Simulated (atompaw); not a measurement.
## Building the PAW (atompaw) potential for Po (Z = 84) (PBEsol, scalar-relativistic).

* Element: Po
* Generator: atompaw 4.2.0.5
* Type: PAW
* Functional: PBEsol
* Relativity: scalar-relativistic
* Frozen core: [Kr] 4d10 4f14
* Valence charge: 24
* Reference configuration: 5s2 5p6 5d10 6s2 6p4
* Partial waves: 5s (bound): rc 1.05 bohr; 6s (bound): rc 1.60 bohr; 5p (bound): rc 1.60 bohr; 6p (bound): rc 1.60 bohr; 5d (bound): rc 1.15 bohr; 5d channel at 1.05 Ry: rc 1.15 bohr
* Local potential: bessel scheme, radius 1.15 bohr
* Core correction: smooth core density matched at 1.30 bohr
* Augmentation charge: sinc compensation charge, radius 1.55 bohr; PAW radius 1.60 bohr; waves and projectors: custom rrkj vanderbiltortho

(1) Does this generation succeed?

Results:

(1) No. atompaw 4.2.0.5 stopped with "atompaw: The overlap operator has at least one negative eigenvalue!": the overlap operator built from these waves and projectors is not positive definite.

The atompaw run behind this lasted 7.5 s of wall time on one thread (processor not recorded).
